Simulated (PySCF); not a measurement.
Level of theory: PBE-D3(BJ)/def2-TZVP // r2SCAN-D4/def2-TZVP in PySCF. Gas-phase values, no solvent. One relaxed conformer stands for a flexible species; it need not be the lowest. Excitations are Tamm–Dancoff values on a coarser integration grid. The basis has no diffuse functions, so Rydberg states are missing or too high.

Reference species (SMILES): `O=[Si]([SiH3])[SiH3]` (neutral, multiplicity 1).

```yaml
S1 oscillator strength: 0.000
S1 excitation (TDA): 2.84 eV
```

Changed species: `O[SiH]1[SiH2][SiH2]1` (H–O–Si–Si torsion 43°).

Problem. What does the change do to the S1 oscillator strength and S1 excitation (TDA)?

Solution. the S1 oscillator strength is nearly the same; the S1 excitation (TDA) rises by 0.90 eV, to 3.74 eV.
